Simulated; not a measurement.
Results of a calculation; reference values are marked as such.
O, 8 electrons, occupied as [He] 2s2 2p4. Level of theory: scalar-relativistic Kohn-Sham, BLYP, spin-unpolarised, spherical densities, point nucleus (a radial shooting solver on a logarithmic mesh with Libxc functionals).

Normalised radial functions P(r) = r R(r), r in bohr:

r	1s	2s	2p
0.01317	0.5141	0.1206	0.0025
0.01621	0.6175	0.1448	0.0038
0.02012	0.7425	0.1739	0.0057
0.02477	0.8804	0.2060	0.0085
0.03074	1.0414	0.2431	0.0128
0.03785	1.2112	0.2817	0.0189
0.04698	1.3974	0.3232	0.0281
0.05784	1.5780	0.3618	0.0408
0.07122	1.7476	0.3951	0.0588
0.08839	1.8946	0.4181	0.0849
0.1088	1.9879	0.4217	0.1193
0.1351	2.0125	0.3969	0.1671
0.1663	1.9483	0.3362	0.2270
0.2064	1.7812	0.2268	0.3048
0.2541	1.5300	0.0731	0.3946
0.3154	1.2023	-0.1323	0.4998
0.3883	0.8647	-0.3597	0.6061
0.4819	0.5432	-0.5989	0.7107
0.5933	0.3008	-0.7970	0.7921
0.7364	0.1358	-0.9297	0.8399
0.9066	0.0510	-0.9600	0.8383
1.125	0.0140	-0.8860	0.7840
1.385	0.0030	-0.7352	0.6880
1.719	0.0004	-0.5375	0.5586
2.117	0.0000	-0.3507	0.4238
2.627	0.0000	-0.1942	0.2912
3.235	0.0000	-0.0931	0.1837
4.015	0.0000	-0.0352	0.1001
4.943	0.0000	-0.0107	0.0477

1s: eigenvalue -515.45 eV, 0 radial nodes, <r> = 0.200 bohr, 90 % of the charge inside 0.358 bohr. 2s: eigenvalue -23.831 eV, 1 radial node at r = 0.276 bohr, <r> = 1.14 bohr, 90 % of the charge inside 1.84 bohr. 2p: eigenvalue -9.023 eV, 0 radial nodes, <r> = 1.27 bohr, 90 % of the charge inside 2.24 bohr.

Cost: the run behind this took 0.06 s on one thread (processor not recorded).
